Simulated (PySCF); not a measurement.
# NMR parameters of SiH(OEt)3

SiH(OEt)3, C6H16O3Si, point group C1.

Bonds: Si1-O3, Si1-O11, Si1-O19, O3-C4, C4-C5, O11-C12, C12-C13, O19-C20, C20-C21. Si1 carries H2; C4 carries H6, H7; C5 carries H8, H9, H10; C12 carries H14, H15; C13 carries H16, H17, H18; C20 carries H22, H23; C21 carries H24, H25, H26.

GIAO calculations in PySCF 2.14 on the PBE0-D3(BJ)/def2-SVP structure: isolated species, non-relativistic, equivalent atoms averaged; basis pcSseg-1.

(1) Give the isotropic shieldings (ppm) with B3LYP, PBE0.

(2) And the chemical shifts, against references computed in the same way?

(3) Which part of the shielding of Si1 depends on the functional?

Answers

(1) 
| atoms | environment | B3LYP | PBE0 |
| --- | --- | --- | --- |
| Si1 | silicon bonded to 3 O, H | 403.7 | 410.6 |
| O3/O11/O19 | oxygen bonded to C, Si | 262.5 | 268.1 |
| C4/C12/C20 | carbon bonded to C, O, 2 H | 118.7 | 125.2 |
| C5/C13/C21 | carbon bonded to C, 3 H | 158.9 | 164.8 |
| H2 | hydrogen on a silicon bonded to 3 O | 26.86 | 26.70 |
| H6/H7/H14/H15/H22/H23 | hydrogen on a carbon bonded to C, O | 27.58 | 27.50 |
| H8/H9/H10/H16/H17/H18/H24/H25/H26 | hydrogen on a carbon bonded to C | 30.13 | 30.03 |
| HOMO–LUMO gap (eV) | – | 9.12 | 9.67 |

(2) 
```tsv
atoms	nucleus, reference	B3LYP	PBE0
Si1	$^{29}$Si, TMS	-65.8	-58.6
O3/O11/O19	$^{17}$O, H2O	71.6	66.4
C4/C12/C20	$^{13}$C, TMS	60.5	59.2
C5/C13/C21	$^{13}$C, TMS	20.3	19.6
H2	$^{1}$H, TMS	4.52	4.57
H6/H7/H14/H15/H22/H23	$^{1}$H, TMS	3.80	3.76
H8/H9/H10/H16/H17/H18/H24/H25/H26	$^{1}$H, TMS	1.25	1.23
```

(3) Diamagnetic: B3LYP 887, PBE0 887 ppm; paramagnetic: B3LYP -483, PBE0 -476 ppm. The diamagnetic part, set mainly by inner electrons, hardly moves; the paramagnetic part goes with low-lying magnetically allowed excitations and carries the spread.

Experimental scales use liquid or dissolved standards, which lie at an offset from isolated H2O (liquid H2O: subtract about 36 ppm).

Wall-clock times with 26 atoms in the input: B3LYP/pcSseg-1 NMR shielding, 19 s; PBE0/pcSseg-1 NMR shielding, 24 s. They ran on 2 threads of AMD EPYC 9R45. This isn't a like-for-like benchmark. The hosts were shared with other jobs, which can slow a run.
